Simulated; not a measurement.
Pa3+, 88 electrons, occupied as [Rn] 5f2 (the NIST ground configuration). Calculated with a radial shooting solver on a logarithmic mesh with Libxc functionals: scalar-relativistic Kohn-Sham, PBE, spin-unpolarised, spherical densities, finite nucleus; Fermi nuclear charge, rms radius 5.6995 fm.

Normalised radial functions P(r) = r R(r), r in bohr:

```
   r/bohr * 5d (the largest magnitude, 1.22, reaches the edge; | marks zero)
0.0009883                             *
 0.001329                             *
 0.001786                             *
 0.002402                             *
 0.003204                             *
 0.004307                             *
 0.005791                             *
 0.007785                             *
  0.01038                             *
  0.01396                             |*
  0.01877                             |*
  0.02503                             | *
  0.03366                             |   *
  0.04525                             |     *
  0.06084                             |        *
  0.08115                             |         *
   0.1091                             |        *
   0.1467                             |  *
   0.1972                     *       |
    0.263              *              |
   0.3536                   *         |
   0.4754                             |     *
   0.6392                             |                     *
   0.8526                             |                          *
    1.146                             |                   *
    1.541                             |        *
    2.055                             |  *
    2.763                             *
    3.715                             *
    4.995                             *
```

5d: eigenvalue -115.41 eV, 2 radial nodes at r = 0.158, 0.435 bohr, <r> = 0.907 bohr, 90 % of the charge inside 1.32 bohr.

Cost: the calculation behind this took 0.12 s on one thread (processor not recorded).
